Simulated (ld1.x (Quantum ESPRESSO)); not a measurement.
## Logarithmic derivatives: Dy, TM

dysprosium (Dy), norm-conserving Troullier–Martins (Kleinman–Bylander form), made with ld1.x (Quantum ESPRESSO) 7.5 (PBE, scalar-relativistic). Core [Kr] 4d10 4f9, reference 5s2 5p6 5d1 6s2 6p0. Waves: 5p (bound): rc 1.50 bohr; 5d (bound): rc 3.25 bohr; 5s (bound): rc 1.20 bohr. Local part: the s channel. Core correction: Bessel-smoothed model core, default radius (core density twice the valence density).

Occupied shells without a wave of their own: 6s. They enter only through the test configuration that unscreens the potential, and ld1.x also counts them in the model core charge.

The phase is arctan(r·u′/u) with u = r·R(r), unwrapped; energies in Ry, scanned from -6 to 5 Ry. A pole is an energy at which the radial function vanishes at the test radius. The pseudo phase is shifted by a multiple of π to meet the all-electron one at the reference energy, and phase errors are pseudo minus all-electron; the curves can meet again beyond the range given. Levels narrower than the energy grid can be missing from the lists of poles.

```tsv
channel	radius (bohr)	reference energy (Ry)	poles, all-electron	poles, pseudo	unbroken range about the reference energy with phases within 0.05 rad	phase error 1 Ry above the reference energy (rad)
s	3.55	-3.88	-3.88, 0.85	-3.88, 0.82	below 2.5	-0.000
p	3.55	-2.10	-2.07, 1.78	-2.07, 1.76	below 3.6	-0.000
d	3.55	-0.17	0.15, 3.52	0.16, 3.65	below 1.3	+0.006
```

ld1.x takes every shell without a wave as core, so the model core holds the 6s electrons as well and exchange and correlation see them twice. This cancels in the reference configuration, but the file is broken for other ones, and its errors say nothing about a proper core correction.

Phases in the s channel:

```
E (Ry)  all-electron  pseudo
 -6.00         1.449   1.449
 -5.74         1.446   1.446
 -5.48         1.442   1.442
 -5.22         1.438   1.438
 -4.96         1.434   1.434
 -4.70         1.430   1.430
 -4.44         1.424   1.424
 -4.18         1.417   1.417
 -3.92         1.380   1.380
 -3.66        -1.728  -1.728
 -3.40        -1.738  -1.738
 -3.14        -1.748  -1.748
 -2.88        -1.758  -1.758
 -2.62        -1.771  -1.771
 -2.36        -1.786  -1.786
 -2.10        -1.804  -1.805
 -1.84        -1.829  -1.829
 -1.58        -1.862  -1.863
 -1.32        -1.911  -1.912
 -1.06        -1.992  -1.993
 -0.80        -2.147  -2.151
 -0.54        -2.545  -2.559
 -0.28        -3.567  -3.598
 -0.02        -4.266  -4.281
  0.24        -4.510  -4.518
  0.50        -4.624  -4.630
  0.76        -4.693  -4.699
  1.02        -4.744  -4.749
  1.28        -4.787  -4.793
  1.54        -4.828  -4.837
  1.80        -4.875  -4.886
  2.06        -4.933  -4.951
  2.32        -5.020  -5.052
  2.58        -5.177  -5.249
  2.84        -5.548  -5.763
  3.10        -6.473  -6.797
  3.36        -7.217  -7.344
  3.62        -7.491  -7.549
  3.88        -7.615  -7.649
  4.14        -7.686  -7.709
  4.40        -7.732  -7.750
  4.66        -7.765  -7.780
  4.92        -7.791  -7.804
```

Run time: the calculation behind this took 2.6 s on one thread (processor not recorded).
